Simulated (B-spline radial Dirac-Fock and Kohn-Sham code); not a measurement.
Po⁴¹⁺: scattering cross sections and density moments

System: polonium as Po⁴¹⁺, [Kr] 4d7.

The computed values come from an atomic code on a B-spline grid: configuration-average Dirac-Fock orbitals.

| Property | Result |
| --- | --- |
| Sum of ⟨r⟩ | 8.730 bohr |
| Sum of ⟨r²⟩ | 2.736 bohr² |
| Sum of ⟨1/r⟩ | 604.74 per bohr |
| Langevin diamagnetic susceptibility | -2.17 × 10⁻⁶ cm³/mol |
| Lamb shielding (α²/3)Σ⟨1/r⟩ | 10730 ppm |

Coherent scattering is the Thomson cross section weighted by f₀², without anomalous dispersion; incoherent scattering is Klein-Nishina weighted by S. The Lamb formula is the non-relativistic shielding expression. Electron correlation is left out. A dash stands where the photon energy is too low for the approximation behind that column; near and below the binding energies the other columns are rough too.

```tsv
hν (keV)	coherent (b)	incoherent (b)	incoherent per electron (b)
1	1226	–	–
2	1215	–	–
8.0478	1025	–	–
10	940.0	–	–
20	563.7	6.675	0.155
50	188.4	12.89	0.300
100	65.13	15.48	0.360
1000	0.9778	8.907	0.207
```

Incoherent scattering overtakes coherent scattering between 100 and 1000 keV.
